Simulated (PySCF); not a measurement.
C₃F₃, SMILES FC(F)(F)C#[C] (connectivity only; charge and spin as stated), charge +1, multiplicity 1. Heavy atoms are numbered as in [C:1]#[C:2][C:3]([F:4])([F:5])[F:6].

Coordinates come from a ωB97X-D3(BJ)/def2-SVP optimisation. The spin state was assumed, not searched. The isomer is the one that the SMILES or the coordinates give; other isomers of the formula were not compared.

Method: M06-2X/def2-TZVP (PySCF).

ESP charges are fitted to the potential on shells at 1.4 to 2.0 van der Waals radii. Atomic charges (e), one atom of each kind:

```json
[
 {"atom": "C1", "IAO": "0.50", "meta-Löwdin": "0.49", "Löwdin": "0.54", "ESP fit": "0.92"},
 {"atom": "C2", "IAO": "0.08", "meta-Löwdin": "0.09", "Löwdin": "0.11", "ESP fit": "-0.54"},
 {"atom": "C3", "IAO": "0.94", "meta-Löwdin": "0.90", "Löwdin": "-0.68", "ESP fit": "0.71"},
 {"atom": "F4", "IAO": "-0.17", "meta-Löwdin": "-0.16", "Löwdin": "0.34", "ESP fit": "-0.03"}
]
```

Give the Mayer and Wiberg (Löwdin basis) orders of the bonds. (The exact figures need the calculation; the answer reports its results.)


```tsv
bond	Mayer	Wiberg
C1–C2	2.88	3.18
C2–C3	0.85	0.88
C3–F4	1.22	1.89
C3–F5	1.22	1.89
C3–F6	1.22	1.89
```
